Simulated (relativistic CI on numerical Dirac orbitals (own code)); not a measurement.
# Mc40+: sensitivity of the levels to the model

Base calculation: Dirac-Coulomb-Breit CI, KLI orbitals optimised for each configuration, QED by a radiative potential, unscaled Slater integrals.

CI space (outside the closed core [Kr] 4d10): 4f¹⁴5s²5p⁶5d⁷, 4f¹⁴5s²5p⁶5d⁶5f, 4f¹⁴5s²5p⁵5d⁸, 4f¹⁴5s²5p⁴5d⁹, 4f¹⁴5s²5p⁶5d⁶5g, 4f¹⁴5s²5p⁶5d⁶6s, 4f¹⁴5s5p⁶5d⁸, 4f¹⁴5s²5p⁶5d⁵5f6s, 4f¹⁴5s²5p⁶5d⁶6p, 4f¹⁴5s²5p⁶5d⁵6s², 4f¹⁴5p⁶5d⁹, 4f¹⁴5s²5p⁶5d⁵5g6s, 4f¹⁴5s5p⁵5d⁹, 4f¹³5s²5p⁶5d⁸, 4f¹⁴5p⁶5d⁸6s. Levels of other configurations are missing.

The lowest level and the first level of each name with at least 55 % of one term (blank where a level has no safe partner in the second run):

```json
{"Level": "4f¹⁴5s²5p⁶5d⁷ ⁴F9/2", "Base (cm⁻¹)": "0", "Shift (cm⁻¹)": "0"}
{"Level": "4f¹⁴5s²5p⁶5d⁷ ⁴F7/2", "Base (cm⁻¹)": "353223", "Shift (cm⁻¹)": "-61"}
{"Level": "4f¹⁴5s²5p⁶5d⁷ ⁴P5/2", "Base (cm⁻¹)": "384791", "Shift (cm⁻¹)": "-55"}
{"Level": "4f¹⁴5s²5p⁶5d⁷ ²H11/2", "Base (cm⁻¹)": "399603", "Shift (cm⁻¹)": "-57"}
{"Level": "4f¹⁴5s²5p⁶5d⁷ ²F7/2", "Base (cm⁻¹)": "415569", "Shift (cm⁻¹)": "-52"}
{"Level": "4f¹⁴5s²5p⁶5d⁷ ²F5/2", "Base (cm⁻¹)": "422206", "Shift (cm⁻¹)": "-49"}
{"Level": "4f¹⁴5s²5p⁶5d⁷ ²D3/2", "Base (cm⁻¹)": "472802", "Shift (cm⁻¹)": "-40"}
{"Level": "4f¹⁴5s²5p⁶5d⁷ ⁴F5/2", "Base (cm⁻¹)": "726585", "Shift (cm⁻¹)": "-116"}
{"Level": "4f¹⁴5s²5p⁶5d⁷ ²H9/2", "Base (cm⁻¹)": "756058", "Shift (cm⁻¹)": "-116"}
{"Level": "4f¹⁴5s²5p⁵5d⁸ ⁴G°11/2", "Base (cm⁻¹)": "1788556", "Shift (cm⁻¹)": "-2439"}
```

At this charge energies of transitions that change n are usually good to better than 1 %, and those within a shell (Δn = 0) to a few per cent. Terms inside the open d or f shell come out 10 to 20 % too wide with unscaled integrals.

**Question.** One thing was changed in a second run, which moved the levels as shown. Which?
A. only the first 3 configurations
B. configuration mixing switched off
C. QED terms removed
D. one mean potential for all configurations
E. Breit term removed

**Answer.** D. One mean potential for all configurations. One potential for all configurations removes the relaxation of the orbitals, which moves whole configurations and changes the integrals a little.

LS names give the leading component of a level, which can be under half, so a name can repeat, a term be missing and a line seem to break the LS rules.

Of two timed runs behind this, the shorter needed 2.1 s of wall time and the longer 3.8 s, on one thread (processor not recorded).
